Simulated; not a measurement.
Cost and result up the ladder for Si₆C (7 atoms). Total charge 0; singlet. Geometry: PBE0-D4/def2-SVP.

```xyz
7

Si    0.131    2.833   -1.178
Si   -0.543   -1.224   -0.977
Si   -0.446   -3.021    0.323
Si    0.246   -1.041    1.333
Si   -0.474    0.768   -1.880
Si    0.341    1.175    0.390
C     0.744    0.509    1.988
```

The program on 4 threads of Intel Xeon Platinum 8375C on a shared host. Times are rough, and most runs start from the orbitals of an earlier one. No level here is sound enough to serve as a yardstick. Binding counts from free atoms at the same level (Si triplet, C triplet; other spins of the atoms weren't run), without zero-point energy or a counterpoise term.

Correlated methods freeze 31 core orbitals. Another isomer (singlet) lies 2.75 eV lower at PBE0-D4/def2-TZVP; other spin states weren't run for this one.

Correlated methods converge slowly with the basis.

| level | functions | binding energy per atom (eV) | remarks |
| --- | --- | --- | --- |
| LDA (SPW92)/def2-TZVP | 253 | 4.18 | restricted SCF unstable in HF |
| r2SCAN-D4/def2-TZVP | 253 | 3.54 | restricted SCF unstable in HF |
| PBE0-D4/def2-TZVP | 253 | 3.50 | restricted SCF unstable in HF |
| B97M-V/def2-TZVP | 253 | 3.62 | restricted SCF unstable in HF |
| CCSD(T)/def2-TZVPP | 283 | 3.25 | large T1 (0.028), restricted SCF unstable |
| PBE-D4/def2-TZVP (with forces) | 253 | 3.69 | restricted SCF unstable in HF |

Estimate how long each takes.

LDA (SPW92)/def2-TZVP 1.8 s; r2SCAN-D4/def2-TZVP 4.5 s; PBE-D4/def2-TZVP (with forces) 4.9 s; PBE0-D4/def2-TZVP 6 s; B97M-V/def2-TZVP 9.5 s; CCSD(T)/def2-TZVPP 5.1 min. On shared hardware such times vary by a factor of up to 3.
